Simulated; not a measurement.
The numbers below are computed, except where a source is named.
Species: the roentgenium ion Rg36+. Configuration: [Xe] 4f14 5d(3/2: 3, 5/2: 4) (not the ground configuration). Level of theory: Dirac Kohn-Sham, BLYP, spin-unpolarised, spherical densities, finite nucleus; Fermi nuclear charge, rms radius 6.05 fm (estimated from 0.836 A^(1/3) + 0.57 fm) (a radial shooting solver on a logarithmic mesh with Libxc functionals). Some entries of the table are withheld. Estimate them.

| orbital | occ. | eigenvalue (eV) | <r> (bohr) |
|---|---|---|---|
| 1s1/2 | 2 | -187887.8 | (1) |
| 2s1/2 | 2 | -38920.77 | 0.04099 |
| 2p1/2 | 2 | -37961.66 | (2) |
| 2p3/2 | 4 | -27660.49 | (3) |
| 3s1/2 | 2 | -11235.34 | 0.1084 |
| 3p1/2 | 2 | -10761.57 | 0.1003 |
| 3p3/2 | 4 | -8272.227 | 0.1237 |
| 3d3/2 | 4 | -7523.633 | (4) |
| 3d5/2 | 6 | -7092.850 | (5) |
| 4s1/2 | 2 | -3975.837 | 0.2318 |
| 4p1/2 | 2 | (6) | 0.2271 |
| 4p3/2 | 4 | (7) | 0.2692 |
| 4d3/2 | 4 | -2665.109 | (8) |
| 4d5/2 | 6 | -2547.054 | (9) |
| 4f5/2 | 6 | (10) | 0.2492 |
| 4f7/2 | 8 | (11) | 0.2543 |
| 5s1/2 | 2 | -1780.255 | 0.4448 |
| 5p1/2 | 2 | -1673.952 | 0.4491 |
| 5p3/2 | 4 | -1443.300 | 0.5155 |
| 5d3/2 | 3 | -1281.816 | 0.5284 |
| 5d5/2 | 4 | -1244.286 | 0.5450 |

Answer. 
(1) 1s1/2 <r> (bohr): 0.009997
(2) 2p1/2 <r> (bohr): 0.03186
(3) 2p3/2 <r> (bohr): 0.04508
(4) 3d3/2 <r> (bohr): 0.1055
(5) 3d5/2 <r> (bohr): 0.1119
(6) 4p1/2 eigenvalue (eV): -3743.970
(7) 4p3/2 eigenvalue (eV): -3027.547
(8) 4d3/2 <r> (bohr): 0.2600
(9) 4d5/2 <r> (bohr): 0.2711
(10) 4f5/2 eigenvalue (eV): -2074.762
(11) 4f7/2 eigenvalue (eV): -2039.572

Time and hardware: the run behind this needed 0.19 s of wall time on one thread (processor not recorded).
